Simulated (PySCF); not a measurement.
The same groups moved round the core (silole cyano). Gas-phase values, no solvent. Strings in code marks are SMILES.

Computed with PBE-D3(BJ)/def2-TZVP // B3LYP-D3(BJ)/def2-SVP (PySCF 2.14.0). All candidates: neutral, multiplicity 1. Delta-SCF ions had no search for a lower state. Excitations are Tamm–Dancoff values on a coarser integration grid. The basis has no diffuse functions, so Rydberg states are missing or too high.

| Quantity | Result |
|---|---|
| vertical ionisation energy (Delta-SCF) | 9.09 eV |
| dipole moment | 4.85 D |
| T1 excitation (TDA) | 2.33 eV |

Say which member has these values.
(A) `N#CC1=CC=C[SiH2]1`
(B) `N#CC1=C[SiH2]C=C1`
(C) `N#C[SiH]1C=CC=C1`

A, `N#CC1=CC=C[SiH2]1`. The others give `N#CC1=C[SiH2]C=C1`: 9.24 eV, 3.90 D, 2.48 eV; `N#C[SiH]1C=CC=C1`: 9.24 eV, 4.22 D, 2.60 eV
